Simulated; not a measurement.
Kinetic energies: the exact non-interacting value of the Kohn-Sham orbitals and orbital-free approximations, in hartree. Species: At2+ [Hg] 6p3; F2+ [He] 2s2 2p3; C2+ [He] 2s2. All-electron calculation, non-relativistic Kohn-Sham, r2SCAN, spin-polarised, spherical densities, point nucleus; meta-GGA in the generalised Kohn-Sham scheme. Program: a radial shooting solver on a logarithmic mesh with Libxc functionals. Every spin shell is full or empty, so the densities are truly spherical. Functionals are evaluated on that one density, not self-consistently.

functional         At2+      F2+      C2+
exact           21265.7  97.6283  36.4055
Thomas-Fermi      20307   89.153   32.629
von Weizsacker   7379.0   75.159   33.072
TF + vW           27686   164.31   65.701
TF + vW/9         21127   97.504   36.303
LC94              21275   97.831   36.304
APBEK             21280   97.905   36.310
revAPBEK          21308   98.478   36.598
Perdew 92         21128   97.520   36.311
Thakkar           21101   97.845   36.378
LKT               24579   139.00   55.377
PG1               23848   132.51   52.730
DePristo-Kress    21228   97.172   35.796

Time and hardware: 3 timed runs behind this took 0.08 to 0.3 s of wall time each, on one thread (processor not recorded).
